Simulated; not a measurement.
Polarisability of the astatine ion At+, [Hg] 6p4, at imaginary frequency. Method: scalar-relativistic Kohn-Sham, LB94 model potential, spin-unpolarised, spherical densities, finite nucleus; Fermi nuclear charge, rms radius 5.5391 fm; computed with a radial shooting solver on a logarithmic mesh with Libxc functionals. Response by self-consistent Sternheimer equations with the Hartree and adiabatic LDA kernel, the relativistic mass of each level held fixed and spin-orbit coupling left out.

w (hartree),alpha1(iw) (bohr^3)
0.00266,22.79
0.0143,22.78
0.0360,22.67
0.0697,22.35
0.118,21.59
0.186,20.06
0.280,17.55
0.413,14.13
0.605,10.35
0.892,6.920
1.35,4.280
2.12,2.441
3.59,1.207
6.94,0.4513
17.5,0.1058

Static values: alpha1 = 22.79 bohr^3 (3.378 angstrom^3; uncoupled 37.07). C6 = 223.0, triple-dipole C9 = 3580 atomic units. One-pole (London) frequency 4 C6 / (3 alpha1^2) = 0.572 hartree, against 0.718 for minus the highest occupied eigenvalue.

Cost: the run behind this took 1.1 s of wall time on one thread (processor not recorded).
